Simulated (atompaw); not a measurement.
**What the settings do to the PAW (atompaw) potential of americium (Am)**

Base potential:

atompaw 4.2.0.5 input, output lines left out:

```
Am 95
GGA-PBE scalarrelativistic loggrid 2001 logderivrange -6 5 276
7 7 6 5 0 0
7 0 1.5
7 1 0.5
6 2 0
5 3 7
0 0 0
c
c
c
c
c
v
v
c
c
c
c
v
v
c
c
c
v
c
v
3
3.00 2.60 2.95 1.50
n
n
y
1.65
n
y
0.95
n
modrrkj vanderbiltortho sinc
4 1 vpsmatchnc
2.15
2.80
3.00
2.80
3.00
3.00
1.80
3.00
```

All-electron outer shells of the reference configuration (PBE, scalar-relativistic, ld1.x):

```tsv
shell	level (eV)	outermost node (bohr)	outermost maximum (bohr)
5p	-233.57	0.39	0.67
5d	-111.97	0.41	0.75
6s	-51.67	0.73	1.26
6p	-23.70	0.83	1.52
7s	-4.40	1.66	3.39
5f	-3.35	0.41	0.96
6d	-1.78	1.01	2.42
7p	-1.33	2.14	5.06
```

Cutoffs, loose and tight: the cutoffs (Ry, on a coarse ladder) from which the occupation-weighted sum of valence levels, in a spherical-Bessel basis at the reference potential, stays within 10 and 1 mRy of its value at 400 Ry. They see the waves, projectors and local potential, not the compensation charge or the core. A dash means not determined.

A true bound ghost makes a file unfit for plane-wave use even where its test errors are small: the radial tests pick states by their node count and pass the ghost by.

```tsv
change	outcome	cutoff, loose	cutoff, tight	bound ghosts
base	generated	50 Ry	80 Ry	p
all radii scaled by about 0.78 (s 1.68, p 2.34, d 2.34, f 1.40 bohr); local potential vpsmatchnc scheme with l = 4 at 1 Ry, radius 2.30 bohr; augmentation sinc compensation charge, radius 2.02 bohr; PAW radius 2.34 bohr; waves and projectors: modrrkj vanderbiltortho; core correction smooth core density matched at 1.16 bohr	failed: atompaw: The overlap operator has at least one negative eigenvalue!	–	–	–
all radii scaled by about 0.86 (s 1.84, p 2.58, d 2.58, f 1.54 bohr); local potential vpsmatchnc scheme with l = 4 at 1 Ry, radius 2.54 bohr; augmentation sinc compensation charge, radius 2.24 bohr; PAW radius 2.58 bohr; waves and projectors: modrrkj vanderbiltortho; core correction smooth core density matched at 1.28 bohr	generated	70 Ry	120 Ry	p
all radii scaled by about 1.17 (s 2.52, p 3.50, d 3.50, f 2.10 bohr); local potential vpsmatchnc scheme with l = 4 at 1 Ry, radius 3.44 bohr; augmentation sinc compensation charge, radius 3.04 bohr; PAW radius 3.50 bohr; waves and projectors: modrrkj vanderbiltortho; core correction smooth core density matched at 1.76 bohr	generated	30 Ry	50 Ry	p
```

**Question.** What comes out with this change to the base: all radii scaled by about 0.93 (s 2.00, p 2.80, d 2.80, f 1.68 bohr); local potential vpsmatchnc scheme with l = 4 at 1 Ry, radius 2.76 bohr; augmentation sinc compensation charge, radius 2.42 bohr; PAW radius 2.80 bohr; waves and projectors: modrrkj vanderbiltortho; core correction smooth core density matched at 1.40 bohr?

**Answer.** outcome: generated; cutoff, loose: 60 Ry; cutoff, tight: 100 Ry; bound ghosts: p, d.

**Question.** What comes out with this change to the base: all radii scaled by about 1.13 (s 2.42, p 3.40, d 3.40, f 2.04 bohr); local potential vpsmatchnc scheme with l = 4 at 1 Ry, radius 3.34 bohr; augmentation sinc compensation charge, radius 2.94 bohr; PAW radius 3.40 bohr; waves and projectors: modrrkj vanderbiltortho; core correction smooth core density matched at 1.70 bohr?

**Answer.** outcome: generated; cutoff, loose: 35 Ry; cutoff, tight: 60 Ry; bound ghosts: p.

**Question.** What comes out with this change to the base: all radii scaled by about 1.30 (s 2.80, p 3.90, d 3.90, f 2.34 bohr); local potential vpsmatchnc scheme with l = 4 at 1 Ry, radius 3.82 bohr; augmentation sinc compensation charge, radius 3.38 bohr; PAW radius 3.90 bohr; waves and projectors: modrrkj vanderbiltortho; core correction smooth core density matched at 1.94 bohr?

**Answer.** outcome: generated; cutoff, loose: 25 Ry; cutoff, tight: 40 Ry; bound ghosts: s, p.

Reading the sweep of the scale of all radii (base = 1) (base included, trends over the rows without a ghost): Bound ghosts are found at 0.86, 0.93, 1, 1.13, 1.17, 1.3. Every judged row has one, so this setting neither creates nor removes them. The generation fails at 0.78.

Cost: 7 timed runs behind this (1 unconverged or failed) lasted 16 to 18 s of wall time each (median 17 s), on one thread (processor not recorded).
